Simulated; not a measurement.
Th11+, 79 electrons, occupied as [Xe] 4f14 5d10 6s1.

Method: scalar-relativistic Kohn-Sham, LB94 model potential, spin-polarised, spherical densities, finite nucleus; open shells are filled with parallel spins first (spin-orbit coupling, left out, can overturn this in heavy ions); Fermi nuclear charge, rms radius 5.7848 fm; computed with a radial shooting solver on a logarithmic mesh with Libxc functionals.

Energy parts (Ry):
kinetic: 61639.9770
electron-nucleus: -132409.7989
Hartree: 18856.3934
(The LB94 potential has no energy functional, so no total or exchange-correlation energy is given.)

Orbitals (lengths in bohr, moments of r in powers of bohr; r(max) is where P^2 peaks):
| orbital | occ. | eigenvalue (Ry) | r(max) | <r^4> |
|---|---|---|---|---|
| 1s up | 1 | -8115.187 | 0.008445 | 2.189e-07 |
| 1s down | 1 | -8115.177 | 0.008445 | 2.189e-07 |
| 2s up | 1 | -1516.232 | 0.04991 | 0.00003026 |
| 2s down | 1 | -1516.227 | 0.04991 | 0.00003026 |
| 2p up | 3 | -1272.099 | 0.04238 | 0.00002694 |
| 2p down | 3 | -1272.096 | 0.04238 | 0.00002694 |
| 3s up | 1 | -389.4898 | 0.1411 | 0.001069 |
| 3s down | 1 | -389.4858 | 0.1411 | 0.001069 |
| 3p up | 3 | -321.2982 | 0.1433 | 0.001252 |
| 3p down | 3 | -321.2948 | 0.1433 | 0.001252 |
| 3d up | 5 | -259.8354 | 0.1170 | 0.0009642 |
| 3d down | 5 | -259.8321 | 0.1170 | 0.0009642 |
| 4s up | 1 | -106.7757 | 0.3150 | 0.02205 |
| 4s down | 1 | -106.7715 | 0.3150 | 0.02205 |
| 4p up | 3 | -84.54546 | 0.3357 | 0.03022 |
| 4p down | 3 | -84.54245 | 0.3357 | 0.03022 |
| 4d up | 5 | -61.35298 | 0.3393 | 0.03815 |
| 4d down | 5 | -61.35014 | 0.3393 | 0.03815 |
| 4f up | 7 | -36.51058 | 0.2958 | 0.04533 |
| 4f down | 7 | -36.50736 | 0.2958 | 0.04534 |
| 5s up | 1 | -32.50520 | 0.6555 | 0.4008 |
| 5s down | 1 | -32.50240 | 0.6556 | 0.4023 |
| 5p down | 3 | -25.59939 | 0.7288 | 0.6529 |
| 5p up | 3 | -25.59051 | 0.7283 | 0.6491 |
| 5d down | 5 | -18.14871 | 0.8284 | 1.256 |
| 5d up | 5 | -18.12060 | 0.8269 | 1.246 |
| 6s down | 0 | -14.05773 | 1.332 | 5.865 |
| 6s up | 1 | -13.99839 | 1.332 | 5.890 |

The highest occupied level is 6s up at -190.46 eV. The configuration is held as typed, so some empty levels lie below it. Spin moment in Bohr magnetons: 1. The electron density at the nucleus is 5.734e+06 e/bohr^3 (large components only). The spin density at the nucleus is 1567 e/bohr^3 (1s 7, 2s 1, 3s 1, 4s 2, 5s 8, 6s 1547). For comparison, the ionisation energy in NIST's Atomic Spectra Database is 181 eV (theoretical). In exact Kohn-Sham theory the highest level is minus the ionisation energy, but local and semilocal functionals leave it too shallow, through self-interaction and a potential that decays too fast; potentials with the right tail come closer. The density falls to 0.001 e/bohr^3 at r = 2.40 bohr.

Cost: the run behind this needed 0.28 s (wall time) on one thread (processor not recorded).
